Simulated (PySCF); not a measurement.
C2H7AlClNO (SMILES CC[O][Al]([NH2])[Cl]), singlet, geometry from GFN2-xTB (such geometries of metal compounds can be far from the true shape).

PySCF was given this input:
```python
from pyscf import gto, scf, dft

mol = gto.Mole()
mol.atom = '''
    Al   -0.00105124    0.23849669    0.70308589
    Cl   -1.78180794   -0.35368369    1.46970666
    O     0.16451625    0.30150538   -0.93345065
    C     0.51496542    0.30551020   -2.28438044
    C     1.29022824   -0.95154595   -2.65636782
    H    -0.40194095    0.36791124   -2.88418417
    H     1.12565686    1.19296122   -2.49208380
    H     0.68466955   -1.83202000   -2.45423485
    H     1.55115353   -0.93128336   -3.71126065
    H     2.19943783   -1.01320110   -2.06257281
    N     1.34700971    0.69716350    1.76688107
    H     1.31966170    0.69686384    2.77456962
    H     2.24940243    1.01496068    1.44856420
'''
mol.basis = 'def2-svpd'
mol.verbose = 4
mol.max_memory = 1800
mol.build()

mf = dft.RKS(mol)
mf.xc = 'b3lyp'
mf = mf.density_fit(auxbasis='def2-universal-jkfit')
mf.kernel()
```

Q: What HOMO energy does DF-B3LYP/def2-SVPD in PySCF give?

A: -7.25 eV

Q: What is the computed Mulliken (on the basis functions themselves) charges in atom order (DF-B3LYP/def2-SVPD)?

A: Al1 0.12, Cl2 -0.58, O3 0.07, C4 0.60, C5 0.61, H6 -0.24, H7 -0.19, H8 -0.11, H9 -0.12, H10 -0.13, N11 0.27, H12 -0.14, H13 -0.16. These are an artefact of Mulliken's partition with diffuse basis functions, not the real polarity: O and N should be negative, and the hydrogens on N positive.

Q: Predict the number of basis functions from DF-B3LYP/def2-SVPD.

A: 190
